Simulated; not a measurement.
Reactions of C₂H₉NSSi (`NC(S)C[SiH3]`).

Isolated molecules relaxed with PBE0-D4/def2-TZVP; ΔE leaves out vibrations. CBS: MP2 limit from def2 TZ/QZ plus the TZ coupled-cluster correction, frozen cores. This one scheme is used for every species, atoms too. Open shells (•) are unrestricted, without spin–orbit coupling. Spin–orbit coupling would lower the free atoms: a little for C, S, Si. For Se outer-core shells are correlated without core-valence functions, so the limit isn't a true one: a few kJ/mol of doubt a bond, and 10 to 20 or more in all where bonds break to atoms. Scalar relativity is left out up to krypton. Each species was taken in one conformer, which may not be the lowest.

(1) Order these by ΔE at CCSD(T)/CBS, lowest first. (Best estimate.)
A. `NC(S)C[SiH3]` → 2 C• + 9 H• + N• + S• + Si•
B. `NC(S)C[SiH3]` + H₂Se → `[SiH3]C[SeH]` + `NCS`
C. `NC(S)C[SiH3]` + `C[Se][SiH3]` → `[SiH3]C[Se][SiH3]` + `CC(N)S`
D. `NC(S)C[SiH3]` + `[NH2][AlH][Cl]` → `[SiH3][NH][AlH][Cl]` + `CC(N)S`

Largest T1 diagnostic: 0.012, for Si•.

## Answers

(1) D (-54.9 kJ/mol), C (-1.2 kJ/mol), B (+16.9 kJ/mol), A (+4801.0 kJ/mol).

Wall-clock times of runs on species here (3 to 14 atoms): PBE0-D4/def2-TZVP relaxation (9 runs), 3.7 to 74 s each; PBE0-D4/def2-TZVP vibrational analysis (8 runs), 4.5 s to 4 min each. They ran on 2 to 4 threads of various AMD EPYC and Arm Neoverse processors (where recorded). Some hosts were shared, and the program was a development build.
